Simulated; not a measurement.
Neutral lawrencium, configuration [Rn] 5f13.5 7s2 7p1.5 (fractional occupations, a model configuration).

Method: Dirac Kohn-Sham, PBE, spin-unpolarised, spherical densities, point nucleus; open shells are shared between the two j in proportion to 2j + 1; computed with a radial shooting solver on a logarithmic mesh with Libxc functionals.

Energy parts (hartree):
| part | energy |
|---|---|
| total | -37785.2241 |
| kinetic | 50254.6854 |
| electron-nucleus | -101254.3309 |
| Hartree | 13809.5258 |
| exchange-correlation | -595.1044 |

Orbitals (lengths in bohr, moments of r in powers of bohr; r(90%) holds 90 % of the orbital's charge):
orbital     occ.  eigenvalue (hartree)  r(90%)       <r^4>  small-component weight
1s1/2          2             -5654.055  0.0214   1.034e-07                1.68e-01
2s1/2          2             -1104.675  0.0750  0.00001317                4.06e-02
2p1/2          2             -1067.946  0.0643   7.258e-06                4.07e-02
2p3/2          4             -816.3501  0.0801  0.00001721                3.25e-02
3s1/2          2             -288.5764   0.183   0.0004695                1.41e-02
3p1/2          2             -272.0863   0.175   0.0003904                1.41e-02
3p3/2          4             -212.4079   0.204   0.0007290                1.16e-02
3d3/2          4             -187.9175   0.181   0.0004476                1.15e-02
3d5/2          6             -176.7671   0.189   0.0005295                1.10e-02
4s1/2          2             -78.31905   0.380    0.009048                5.34e-03
4p1/2          2             -70.69135   0.380    0.008975                5.23e-03
4p3/2          4             -54.27571   0.435     0.01552                4.30e-03
4d3/2          4             -42.68126   0.435     0.01527                4.08e-03
4d5/2          6             -39.83020   0.451     0.01758                3.87e-03
4f5/2          6             -24.55407   0.440     0.01575                3.52e-03
4f7/2          8             -23.74825   0.447     0.01683                3.44e-03
5s1/2          2             -18.51386   0.754      0.1431                1.90e-03
5p1/2          2             -15.32683   0.781      0.1637                1.79e-03
5p3/2          4             -10.96561   0.899      0.2874                1.42e-03
5d3/2          4              -6.41377   0.995      0.4279                1.19e-03
5d5/2          6              -5.77669    1.04      0.5028                1.12e-03
5f5/2    5.78571              -0.71671    1.51       2.533                6.49e-04
5f7/2    7.71429              -0.61703    1.57       2.986                6.16e-04
6s1/2          2              -2.82019    1.66       3.330                4.71e-04
6p1/2          2              -1.84486    1.86       5.212                3.82e-04
6p3/2          4              -1.14447    2.26       11.50                2.58e-04
7s1/2          2              -0.27854    4.67       204.8                5.86e-05
7p1/2        0.5              -0.12418    6.15       618.2                3.32e-05
7p3/2          1              -0.07582    7.67        1492                2.16e-05

The highest occupied level is 7p3/2 at -2.063 eV. Summed over all electrons, <r^2> = 108.5 bohr^2, which gives a Langevin (diamagnetic) susceptibility term of -85.9 x 10^-6 cm^3/mol. The density falls to 0.001 e/bohr^3 at r = 5.40 bohr.

Time and hardware: the calculation behind this took 0.26 s of wall time on one thread (processor not recorded).
